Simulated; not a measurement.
Values are calculated unless marked as measured or tabulated.
Fl, 114 electrons, occupied as [Rn] 5f14 6d10 7s2 7p1.5 7d0.5 (fractional occupations, a model configuration).

Level of theory: scalar-relativistic Kohn-Sham, exchange-only B88, spin-polarised, spherical densities, finite nucleus; open shells are filled with parallel spins first (spin-orbit coupling, left out, can overturn this in heavy ions); Fermi nuclear charge, rms radius 6.1 fm (estimated from 0.836 A^(1/3) + 0.57 fm) (a radial shooting solver on a logarithmic mesh with Libxc functionals).

Energy parts (Ry):
| part | energy |
|---|---|
| total | -98452.2003 |
| kinetic | 132461.2094 |
| electron-nucleus | -264293.3601 |
| Hartree | 34783.1708 |
| exchange | -1403.2204 |

Orbitals (lengths in bohr, moments of r in powers of bohr; <r^-3> diverges for s and p1/2):
orbital  occ.  eigenvalue (Ry)   <r^-3>
1s up       1        -14835.16        -
1s down     1        -14835.16        -
2s up       1        -3047.731        -
2s down     1        -3047.731        -
2p up       3        -2259.100   126800
2p down     3        -2259.099   126800
3s up       1        -820.6040        -
3s down     1        -820.6037        -
3p up       3        -610.7953    33630
3p down     3        -610.7950    33630
3d up       5        -488.1683     2867
3d down     5        -488.1681     2867
4s up       1        -236.6465        -
4s down     1        -236.6462        -
4p up       3        -168.8288     9841
4p down     3        -168.8284     9841
4d up       5        -122.2224    793.2
4d down     5        -122.2220    793.2
4f up       7        -79.61331    186.2
4f down     7        -79.61296    186.2
5s up       1        -62.62184        -
5s down     1        -62.62119        -
5p up       3        -39.94223     2852
5p down     3        -39.94163     2852
5d up       5        -22.85201    204.3
5d down     5        -22.85116    204.3
6s up       1        -12.01362        -
6s down     1        -12.01189        -
5f up       7         -7.30253    35.84
5f down     7         -7.30136    35.84
6p up       3         -5.77463    596.5
6p down     3         -5.77362    596.7
6d up       5         -1.34687    25.91
6d down     5         -1.33172    26.37
7s up       1         -1.24444        -
7s down     1         -1.19146        -
7p up     1.5         -0.35023    42.00
7p down     0         -0.24730    45.22
7d up     0.5         -0.02694  0.09966

The highest occupied level is 7d up at -0.366 eV. The configuration is held as typed, so some empty levels lie below it. The density falls to 0.001 e/bohr^3 at r = 4.65 bohr. Summed over all electrons, <r^2> = 185.1 bohr^2, which gives a Langevin (diamagnetic) susceptibility term of -147 x 10^-6 cm^3/mol.

The run behind this took 0.41 s (wall time) on one thread (processor not recorded).
